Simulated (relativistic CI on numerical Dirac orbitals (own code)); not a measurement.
Lv98+: computed level list

Method of calculation: Dirac-Coulomb-Breit CI, separate exchange-only KLI orbitals for each configuration, QED by a radiative potential, unscaled Slater integrals (own radial code, finite nucleus).

Configuration list (outside the closed core [Ne]): 3s²3p⁶, 3s²3p⁵3d, 3s3p⁶3d, 3s²3p⁵4s, 3s²3p⁵4p, 3s²3p⁵4d, 3s²3p⁵4f, 3s3p⁶4s, 3s3p⁶4p, 3s²3p⁵5s, 3s3p⁶4d, 3p⁶3d4p, 3s²3p⁵5p, 3s3p⁶4f, 3s²3p⁵5d, 3s²3p⁵5f, 3s²3p⁵5g, 3s²3p⁵6s, 3s²3p⁵6p, 3s²3p⁵6d, 3s3p⁶5s, 3s3p⁶5p, 3p⁶3d², 3p⁵3d³, 3p⁵3d²4s, 3p⁵3d²4p, 3p⁵3d²4d, 3p⁵3d²4f, 3p⁶3d4s, 3p⁵3d4s², 3p⁵3d4s4p, 3p⁵3d4s4d, 3p⁵3d4s4f. Double excitations out of closed p, d and f shells are left out; levels of such configurations are missing from the list, as are those of other unlisted configurations, and high levels can miss mixing partners. These lack a partner that the ground configuration has and come out too high: 3s²3p⁵5s, 3s²3p⁵5p, 3s²3p⁵5d, 3s²3p⁵5f, 3s²3p⁵5g.

| No. | Configuration | Term | J | E (Ry) | % | Landé g | jj configuration (%) |
| --- | --- | --- | --- | --- | --- | --- | --- |
| 1 | 3s²3p⁶ | ¹S | 0 | 0.000 | 100 |  | closed (100) |
| 2 | 3s²3p⁵3d | ³P° | 0 | 31.868 | 100 |  | 3p3/2^3 3d3/2 (100) |
| 3 | 3s²3p⁵3d | ³P° | 1 | 33.516 | 58 | 1.062 | 3p3/2^3 3d3/2 (100) |
| 4 | 3s²3p⁵3d | ³F° | 3 | 33.528 | 54 | 1.030 | 3p3/2^3 3d3/2 (100) |
| 5 | 3s²3p⁵3d | ³D° | 2 | 34.231 | 53 | 1.032 | 3p3/2^3 3d3/2 (100) |
| 6 | 3s²3p⁵3d | ³F° | 4 | 78.149 | 100 | 1.215 | 3p3/2^3 3d5/2 (100) |
| 7 | 3s²3p⁵3d | ¹D° | 2 | 79.008 | 47 | 1.176 | 3p3/2^3 3d5/2 (100) |
| 8 | 3s²3p⁵3d | ³D° | 3 | 80.394 | 71 | 1.204 | 3p3/2^3 3d5/2 (100) |
| 9 | 3s²3p⁵3d | ¹P° | 1 | 84.210 | 60 | 1.036 | 3p3/2^3 3d5/2 (100) |
| 10 | 3s²3p⁵3d | ³F° | 2 | 297.543 | 74 | 0.725 | 3p1/2 3p3/2^4 3d3/2 (100) |
| 11 | 3s²3p⁵3d | ³D° | 1 | 302.902 | 49 | 0.802 | 3p1/2 3p3/2^4 3d3/2 (100) |
| 12 | 3s3p⁶3d | ³D | 1 | 329.300 | 100 | 0.467 | 3s 3d3/2 (100) |
| 13 | 3s3p⁶3d | ³D | 2 | 330.360 | 63 | 1.064 | 3s 3d3/2 (100) |
| 14 | 3s²3p⁵3d | ³P° | 2 | 343.620 | 47 | 1.258 | 3p1/2 3p3/2^4 3d5/2 (100) |
| 15 | 3s²3p⁵3d | ³F° | 3 | 344.208 | 44 | 1.073 | 3p1/2 3p3/2^4 3d5/2 (100) |
| 16 | 3s3p⁶3d | ³D | 3 | 374.827 | 100 | 1.296 | 3s 3d5/2 (100) |
| 17 | 3s3p⁶3d | ¹D | 2 | 376.945 | 63 | 1.031 | 3s 3d5/2 (100) |
| 18 | 3s²3p⁵4s | ³P° | 2 | 444.374 | 100 | 1.466 | 3p3/2^3 4s (100) |
| 19 | 3s²3p⁵4s | ¹P° | 1 | 444.986 | 67 | 1.127 | 3p3/2^3 4s (100) |
| 20 | 3s²3p⁵4p | ³P | 1 | 456.513 | 50 | 1.465 | 3p3/2^3 4p1/2 (100) |
| 21 | 3s²3p⁵4p | ³D | 2 | 456.682 | 50 | 1.131 | 3p3/2^3 4p1/2 (100) |
| 22 | 3s²3p⁵4p | ³D | 3 | 559.682 | 100 | 1.305 | 3p3/2^3 4p3/2 (100) |
| 23 | 3s²3p⁵4p | ¹P | 1 | 559.695 | 56 | 1.303 | 3p3/2^3 4p3/2 (100) |
| 24 | 3s²3p⁵4p | ³P | 2 | 560.511 | 67 | 1.305 | 3p3/2^3 4p3/2 (100) |
| 25 | 3s²3p⁵4p | ¹S | 0 | 563.435 | 65 |  | 3p3/2^3 4p3/2 (100) |
| 26 | 3s²3p⁵4d | ³P° | 0 | 574.467 | 100 |  | 3p3/2^3 4d3/2 (100) |
| 27 | 3s²3p⁵4d | ³P° | 1 | 575.095 | 56 | 1.056 | 3p3/2^3 4d3/2 (100) |
| 28 | 3s²3p⁵4d | ³F° | 3 | 575.098 | 53 | 1.037 | 3p3/2^3 4d3/2 (100) |
| 29 | 3s²3p⁵4d | ³D° | 2 | 575.659 | 54 | 1.041 | 3p3/2^3 4d3/2 (100) |
| 30 | 3s²3p⁵4d | ³F° | 4 | 593.495 | 100 | 1.225 | 3p3/2^3 4d5/2 (100) |
| 31 | 3s²3p⁵4d | ¹P° | 1 | 593.877 | 61 | 1.080 | 3p3/2^3 4d5/2 (100) |
| 32 | 3s²3p⁵4d | ¹D° | 2 | 593.879 | 47 | 1.189 | 3p3/2^3 4d5/2 (100) |
| 33 | 3s²3p⁵4d | ³D° | 3 | 594.340 | 71 | 1.216 | 3p3/2^3 4d5/2 (100) |
| 34 | 3s²3p⁵4f | ³D | 1 | 604.587 | 100 | 0.496 | 3p3/2^3 4f5/2 (100) |
| 35 | 3s²3p⁵4f | ³G | 4 | 605.329 | 54 | 1.011 | 3p3/2^3 4f5/2 (100) |
| 36 | 3s²3p⁵4f | ³D | 2 | 605.686 | 49 | 0.909 | 3p3/2^3 4f5/2 (98) |
| 37 | 3s²3p⁵4f | ³F | 3 | 606.060 | 50 | 0.975 | 3p3/2^3 4f5/2 (100) |
| 38 | 3s²3p⁵4f | ³G | 5 | 612.306 | 100 | 1.177 | 3p3/2^3 4f7/2 (100) |
| 39 | 3s²3p⁵4f | ¹F | 3 | 613.047 | 44 | 1.123 | 3p3/2^3 4f7/2 (100) |
| 40 | 3s²3p⁵4f | ³F | 4 | 613.653 | 71 | 1.159 | 3p3/2^3 4f7/2 (100) |
| 41 | 3s²3p⁵4f | ¹D | 2 | 614.082 | 62 | 1.009 | 3p3/2^3 4f7/2 (98) |
| 42 | 3p⁶3d² | ³F | 2 | 660.801 | 69 | 0.756 | 3d3/2^2 (100) |
| 43 | 3p⁶3d² | ³P | 0 | 664.346 | 62 |  | 3d3/2^2 (100) |
| 44 | 3p⁵3d³ | ³D° | 2 | 693.133 | 28 | 1.039 | 3p3/2^3 3d3/2^3 (100) |
| 45 | 3p⁵3d³ | ³P° | 1 | 694.229 | 25 | 1.022 | 3p3/2^3 3d3/2^3 (99) |
| 46 | 3p⁵3d³ | ³F° | 3 | 694.312 | 26 | 1.029 | 3p3/2^3 3d3/2^3 (100) |
| 47 | 3p⁵3d³ | ³P° | 0 | 694.498 | 54 |  | 3p3/2^3 3d3/2^3 (100) |
| 48 | 3p⁶3d² | ³F | 3 | 705.921 | 100 | 1.049 | 3d3/2 3d5/2 (100) |
| 49 | 3p⁶3d² | ³P | 2 | 707.338 | 50 | 1.136 | 3d3/2 3d5/2 (100) |
| 50 | 3p⁶3d² | ¹G | 4 | 707.630 | 78 | 1.020 | 3d3/2 3d5/2 (100) |
| 51 | 3p⁶3d² | ³P | 1 | 708.244 | 100 | 1.469 | 3d3/2 3d5/2 (100) |
| 52 | 3s²3p⁵4s | ³P° | 0 | 710.417 | 100 |  | 3p1/2 3p3/2^4 4s (100) |
| 53 | 3s²3p⁵4s | ³P° | 1 | 710.683 | 67 | 1.290 | 3p1/2 3p3/2^4 4s (100) |
| 54 | 3s²3p⁵4p | ³D | 1 | 722.319 | 74 | 0.624 | 3p1/2 3p3/2^4 4p1/2 (100) |
| 55 | 3s²3p⁵4p | ³P | 0 | 725.335 | 65 |  | 3p1/2 3p3/2^4 4p1/2 (100) |
| 56 | 3p⁵3d³ | ⁵F° | 3 | 736.892 | 37 | 1.218 | 3p3/2^3 3d3/2^2 3d5/2 (100) |
| 57 | 3p⁵3d³ | ⁵G° | 4 | 737.519 | 32 | 1.150 | 3p3/2^3 3d3/2^2 3d5/2 (100) |
| 58 | 3p⁵3d³ | ³P° | 2 | 737.862 | 21 | 1.312 | 3p3/2^3 3d3/2^2 3d5/2 (100) |
| 59 | 3p⁵3d³ | ³H° | 6 | 738.054 | 41 | 1.069 | 3p3/2^3 3d3/2^2 3d5/2 (100) |
| 60 | 3p⁵3d³ | ³G° | 5 | 738.335 | 35 | 1.099 | 3p3/2^3 3d3/2^2 3d5/2 (100) |
| 61 | 3p⁵3d³ | ⁵D° | 2 | 738.481 | 37 | 1.219 | 3p3/2^3 3d3/2^2 3d5/2 (100) |
| 62 | 3p⁵3d³ | ⁵D° | 1 | 738.559 | 38 | 0.975 | 3p3/2^3 3d3/2^2 3d5/2 (100) |
| 63 | 3p⁵3d³ | ³H° | 4 | 738.690 | 27 | 1.008 | 3p3/2^3 3d3/2^2 3d5/2 (100) |
| 64 | 3p⁵3d³ | ³G° | 3 | 738.726 | 41 | 1.033 | 3p3/2^3 3d3/2^2 3d5/2 (100) |
| 65 | 3p⁵3d³ | ⁵D° | 0 | 738.858 | 42 |  | 3p3/2^3 3d3/2^2 3d5/2 (100) |
| 66 | 3p⁵3d³ | ³G° | 4 | 739.484 | 38 | 1.066 | 3p3/2^3 3d3/2^2 3d5/2 (100) |
| 67 | 3p⁵3d³ | ³D° | 2 | 739.921 | 33 | 1.184 | 3p3/2^3 3d3/2^2 3d5/2 (100) |
| 68 | 3p⁵3d³ | ³S° | 1 | 740.134 | 31 | 1.612 | 3p3/2^3 3d3/2^2 3d5/2 (100) |
| 69 | 3p⁵3d³ | ³G° | 3 | 740.211 | 27 | 1.086 | 3p3/2^3 3d3/2^2 3d5/2 (100) |
| 70 | 3p⁵3d³ | ¹H° | 5 | 740.349 | 33 | 1.033 | 3p3/2^3 3d3/2^2 3d5/2 (100) |

Energies count from the lowest computed level; ° marks odd parity. Filled j subshells are mostly left out of the jj labels.

The mean weight of the leading LS term, summed over parents, in these 70 levels is 60 %, and that of the leading jj configuration (from the same eigenvectors) 100 %, so jj coupling describes them better and the LS labels are nominal.

At this charge energies of transitions that change n are usually good to better than 1 %, and those within a shell (Δn = 0) to a few per cent.

LS names give the leading component of a level, which can be under half, so a name can repeat, a term be missing and a line seem to break the LS rules.

Cost: the run behind this took 9.3 s of wall time on one thread of Intel Xeon Platinum 8375C (Ice Lake). The host was shared with other jobs, which can slow a run.
